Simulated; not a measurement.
`C[CH2][Al]([CH3])[OH]` + H–F → `C[CH2][Al]([OH])[F]` + CH₄  (ligand exchange at the Al–C bond)

Calculated with an electronic-structure code (gas phase, PBE0-D4/def2-TZVP geometries, no zero-point term in ΔE). CCSD(T)/CBS is the MP2 limit (def2-TZVPP, def2-QZVPP) plus CCSD(T) − MP2 in def2-TZVPP, frozen cores. This one scheme is used for every species. DFT in def2-TZVPP. One conformer a species, not always the lowest.

Is it downhill or uphill in electronic energy at CCSD(T)/CBS, and by how much? (Best estimate.)

The program gave: Downhill: ΔE = -198.2 kJ/mol.

What do these levels give: ωB97X-V, PBE, r2SCANh, BHLYP, CAM-B3LYP, LC-ωPBE, MP2/def2-SVP, CCSD(T)/def2-SVP, SCS-MP2/def2-TZVPP, CCSD/def2-TZVPP, HF/def2-QZVPP, HF/CBS(def2)? (An estimate is asked.)

The program gave: ωB97X-V -201.6, PBE -194.6, r2SCANh -204.4, BHLYP -213.8, CAM-B3LYP -211.6, LC-ωPBE -200.7, MP2/def2-SVP -214.8, CCSD(T)/def2-SVP -212.5, SCS-MP2/def2-TZVPP -205.5, CCSD/def2-TZVPP -202.1, HF/def2-QZVPP -221.3, HF/CBS(def2) -221.5 kJ/mol.

What do rigid-rotor, harmonic-oscillator terms from PBE0-D4/def2-TZVP frequencies (298.15 K, 1 bar) make of the CCSD(T)/CBS value? (Best estimate.)

The program gave: ΔZPE = +7.1 kJ/mol, ΔH = -193.3 kJ/mol, ΔS = -18 J/(mol·K), ΔG = -187.9 kJ/mol. Modes under 50 cm⁻¹ make the entropy rough.

Largest T1 diagnostic among the species: 0.011.

In def2-TZVPP, CCSD(T) changes the Hartree–Fock value by +20.5 kJ/mol (the triples alone add +2.9 kJ/mol) and MP2 changes it by +18.9 kJ/mol. From BLYP to BHLYP (50 % exact exchange), in def2-TZVPP and without D4, ΔE moves by −3.1 kJ/mol.

Wall-clock times of runs on species here (2 to 14 atoms): PBE0-D4/def2-TZVPP single point (4 runs), 0.15 to 2.9 s each on 2 to 4 threads; CCSD(T)/def2-QZVPP single point (2 runs), 0.75 to 4.8 s each on 2 threads; MP2/def2-QZVPP single point (2 runs), 16 to 25 s each on 4 threads; CCSD(T)/def2-TZVPP single point (4 runs), 0.25 s to 2.1 min each on 2 to 4 threads. The processor was Arm Neoverse V2 (where recorded). Some hosts were shared with other jobs. The program was a development build.
